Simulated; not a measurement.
Reactions of `BCBCl`.

Computed with an electronic-structure code on PBE0-D4/def2-TZVP structures; ΔE is electronic, products minus reactants. CCSD(T)/CBS adds triple-zeta CCSD(T) − MP2 to the extrapolated MP2 energy (def2 sets, frozen cores). This one scheme is used for every species, atoms too. No spin–orbit coupling; open shells (•) take unrestricted orbitals. Spin–orbit coupling would lower the free atoms: a little for B, C, Cl. For Ge outer-core shells are correlated without core-valence functions, so the limit isn't a true one: a few kJ/mol of doubt a bond, and 10 to 20 or more in all where bonds break to atoms. Scalar relativity is left out up to krypton. Each species was taken in one conformer, which may not be the lowest.

Question: Order these by ΔE at CCSD(T)/CBS, lowest first. (An estimate is asked.)
A. `BCBCl` + H–F → `BCBF` + HCl
B. `BCBCl` + `NB(O)Cl` → `BOB(N)Cl` + `CBCl`
C. `BCBCl` + H–F → `FCBCl` + BH₃
D. `BCBCl` + `CO[SiH2]O[SiH3]` → `BCB` + `CO[SiH](Cl)O[SiH3]`
E. `BCBCl` + `[F][GeH2][SH]` → `BC[S][GeH2][F]` + `BCl`
F. `BCBCl` + `C#CC` → `BCBCC#C` + HCl
G. `BCBCl` → 2 B• + C• + Cl• + 5 H•
H. `BCBCl` → `BB(C)Cl`

Answer: B (-104.9 kJ/mol), A (-44.9 kJ/mol), D (-13.4 kJ/mol), H (+29.1 kJ/mol), E (+78.1 kJ/mol), F (+95.9 kJ/mol), C (+134.0 kJ/mol), G (+3250.8 kJ/mol).

Largest T1 diagnostic: 0.016, for `BCBCC#C`.

Wall-clock times of runs on species here (2 to 14 atoms): PBE0-D4/def2-TZVP relaxation (18 runs), 0.65 s to 2.4 min each on 2 to 4 threads, plus one NVIDIA H100 GPU for one of the runs; PBE0-D4/def2-TZVP vibrational analysis (16 runs), 1.2 s to 4.3 min each on 2 to 4 threads. They ran on various AMD EPYC and Arm Neoverse processors (where recorded). Some hosts and some GPUs were shared with other jobs. The program was a development build.
